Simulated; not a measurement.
Question: These are the eigenvalues of the occupied orbitals of an atom or ion with whole-number occupations (eV). Method: Dirac Kohn-Sham, PBE, spin-unpolarised, spherical densities, point nucleus; computed with a radial shooting solver on a logarithmic mesh with Libxc functionals.

orbital  eigenvalue
1s1/2     -128647.0
2s1/2     -24426.29
2p1/2     -23574.97
2p3/2     -18830.35
3s1/2     -6255.112
3p1/2     -5870.109
3p3/2     -4764.488
3d3/2     -4169.302
3d5/2     -3950.859
4s1/2     -1639.004
4p1/2     -1463.743
4p3/2     -1169.302
4d3/2     -894.8000
4d5/2     -841.5269
4f5/2     -480.1187
4f7/2     -465.7365
5s1/2     -376.6935
5p1/2     -306.5935
5p3/2     -233.3511
5d3/2     -131.4172
5d5/2     -120.5014
6s1/2      -60.5494
6p1/2      -39.8427
6p3/2      -27.9099
5f5/2      -12.0809
5f7/2      -10.6901
7s1/2       -7.8014
7d3/2       -0.7227

Which element is it, and in what charge state? The configuration may be excited. Open shells, if any, fill j = l - 1/2 first.

Answer: Z = 96, curium, charge 0: Cm in [Rn] 5f7 7s2 7d1. The list shows which subshells hold electrons but not how many an open one holds; the 1s level, -4727.7 hartree, gives Z - s = 97.2 by -(Z - s)^2/2, which with screening and relativity narrows Z to a few neighbours, and the depths of the outer levels then fix element, charge and occupations together.

Time and hardware: the calculation behind this needed 0.25 s (wall time) on one thread (processor not recorded).
